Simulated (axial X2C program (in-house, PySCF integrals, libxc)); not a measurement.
## Outer orbitals of CnF at 2.084 Å, HF

Computed with an in-house relativistic program for diatomic molecules. Spin-free means the one-electron spin-free X2C Hamiltonian; two-component (2c) means X2C with spin–orbit coupling and atomic mean-field two-electron Coulomb and Gaunt terms, so the difference of the two also holds small scalar two-electron terms. Basis: Cn dyall-cv3z [14s16p12d8f4g], F dyall-av3z [7s6p3d2f] (cores contracted in-house); Gaussian nuclei, density fitting, unrestricted open shells. Masses: Cn 285 u (mass number), F 18.998 u.

The distance is close to the 2c PBE0 minimum; the highest filled and lowest empty levels are listed.

Spin-free orbitals, state M_S = 1/2, Λ = 0 (beyond evenly filled blocks: σα) (Löwdin shares):

| symmetry | occupied | ε (eV) | atomic character |
| --- | --- | --- | --- |
| σα | yes | -21.05 | 81% F p, 13% Cn d, 4% Cn s |
| π-α | yes | -18.04 | 85% F p, 12% Cn d |
| π+α | yes | -18.04 | 85% F p, 12% Cn d |
| π+β | yes | -17.27 | 79% F p, 18% Cn d |
| π-β | yes | -17.27 | 79% F p, 18% Cn d |
| δ+α | yes | -14.49 | 100% Cn d |
| δ-α | yes | -14.49 | 100% Cn d |
| δ+β | yes | -14.44 | 100% Cn d |
| δ-β | yes | -14.44 | 100% Cn d |
| π+α | yes | -14.43 | 87% Cn d, 11% F p |
| π-α | yes | -14.43 | 87% Cn d, 11% F p |
| σβ | yes | -14.31 | 56% Cn d, 38% F p |
| σα | yes | -14.20 | 78% Cn d, 11% Cn s, 9% F p |
| π+β | yes | -13.93 | 81% Cn d, 16% F p |
| π-β | yes | -13.93 | 81% Cn d, 16% F p |
| σβ | yes | -13.36 | 62% Cn s, 19% Cn d, 16% F p |
| σα | yes | -12.27 | 66% Cn s, 13% F p, 10% Cn p |
| σβ | no | -0.12 | 30% F p, 27% Cn p, 23% Cn s |
| π-α | no | 1.06 | 94% Cn p, 4% F p |
| π+α | no | 1.06 | 94% Cn p, 4% F p |
| π-β | no | 1.11 | 94% Cn p, 4% F p |
| π+β | no | 1.11 | 94% Cn p, 4% F p |

Spinors with spin–orbit coupling (state Ω = 1/2):

| ω | occupied | ε (eV) | atomic character | λ mixture |
| --- | --- | --- | --- | --- |
| 1/2 | yes | -20.53 | 71% F p, 22% Cn d, 4% Cn s | 98% σ, 2% π |
| -1/2 | yes | -18.23 | 52% Cn d, 46% F p | 85% π, 15% σ |
| 3/2 | yes | -17.76 | 63% F p, 35% Cn d | 87% π, 13% δ |
| 1/2 | yes | -17.59 | 49% F p, 48% Cn d | 90% π, 10% σ |
| -3/2 | yes | -17.42 | 63% Cn d, 35% F p | 64% π, 36% δ |
| 3/2 | yes | -16.65 | 74% Cn d, 25% F p | 68% δ, 32% π |
| -3/2 | yes | -16.37 | 50% Cn d, 48% F p | 51% π, 49% δ |
| -1/2 | yes | -16.25 | 53% F p, 43% Cn d | 78% π, 22% σ |
| 1/2 | yes | -15.58 | 50% F p, 42% Cn d, 4% Cn s | 62% π, 38% σ |
| -1/2 | yes | -14.33 | 47% F p, 41% Cn s, 6% Cn d | 93% σ, 7% π |
| 5/2 | yes | -13.61 | 100% Cn d | 100% δ |
| 3/2 | yes | -13.56 | 90% Cn d, 8% F p | 81% π, 19% δ |
| -5/2 | yes | -13.56 | 100% Cn d | 100% δ |
| 1/2 | yes | -13.49 | 67% Cn d, 21% Cn s, 10% F p | 59% σ, 41% π |
| -3/2 | yes | -13.14 | 86% Cn d, 12% F p | 84% π, 16% δ |
| -1/2 | yes | -13.07 | 62% Cn d, 23% Cn s, 11% F p | 73% σ, 27% π |
| 1/2 | yes | -12.66 | 49% Cn s, 16% Cn d, 16% F p | 94% σ, 6% π |
| -1/2 | no | -0.29 | 38% Cn p, 24% Cn d, 18% Cn s | 84% σ, 16% π |
| 1/2 | no | 0.65 | 91% Cn p, 5% F p | 94% π, 6% σ |
| -1/2 | no | 0.70 | 82% Cn p, 9% F p, 3% Cn d | 87% π, 13% σ |
| 3/2 | no | 1.14 | 95% Cn p, 4% F p | 100% π |

**Question.** How does the gap between the highest filled and lowest empty level change from the spin-free to the 2c table?

**Answer.** From 12.15 to 12.37 eV at HF, a change of 0.22 eV.

Mulliken charges and populations of the two-component result (they depend on the basis, above all on diffuse functions):

Cn 0.43 e (s 13.76 p 30.17 d 39.61 f 28.02 g 0.01), F -0.43 e (s 3.98 p 5.43 d 0.01). ⟨Lz⟩ = 0.05 ħ and ⟨Sz⟩ = 0.45 ħ (0.24 and 0.22 on the two atoms), which add up to Ω.

One determinant describes the state; a PBE0 search over occupations chose it and may have missed a lower one.

Time and hardware: 3 timed runs behind this (inputs of 2 atoms) needed 10 to 67 s of wall time each, on one thread of Intel Xeon at 2.3 GHz. The hosts were shared with other jobs.
